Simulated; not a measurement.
Compare A (`C[SiH2]NCF`) with its isomer B (`NCC[SiH2]F`).

Calculated with an electronic-structure code (gas phase, PBE0-D4/def2-TZVP geometries, no zero-point term in ΔE). CBS: MP2 limit from def2 TZ/QZ plus the TZ coupled-cluster correction, frozen cores. Functionals use def2-TZVPP. B3LYP here is the variant with VWN-RPA as its local correlation; programs differ in this. Each species was taken in one conformer, which may not be the lowest.

**Question.** Which isomer does CCSD(T)/CBS put lower? Give the gap. (Best estimate.)

**Answer.** The calculation gave: B, by 92.7 kJ/mol.

**Question.** Give E(B) − E(A) in kJ/mol with ωB97M-V, B3LYP-D4, PBE0-D4, MP2/def2-TZVPP, PBE-D4, HF/def2-TZVPP, r2SCAN-D4. (An estimate is asked.)

**Answer.** The program gave: ωB97M-V -83.4, B3LYP-D4 -79.4, PBE0-D4 -81.3, MP2/def2-TZVPP -93.6, PBE-D4 -76.5, HF/def2-TZVPP -87.5, r2SCAN-D4 -80.7. None reverses the order clearly.

Largest T1 diagnostic: 0.011.

From PBE to PBE0 (25 % exact exchange), in def2-TZVPP and without D4, E(B) − E(A) moves by −4.7 kJ/mol.

Wall-clock times of runs on species here (13 atoms): PBE-D4/def2-TZVPP single point (2 runs), 2.4 to 3.1 s each; CCSD(T)/def2-TZVPP single point (2 runs), 3.7 to 4.9 min each. They ran on 4 threads of Arm Neoverse V1 or Arm Neoverse V2. The hosts were shared, so the times are rough. The program was a development build.
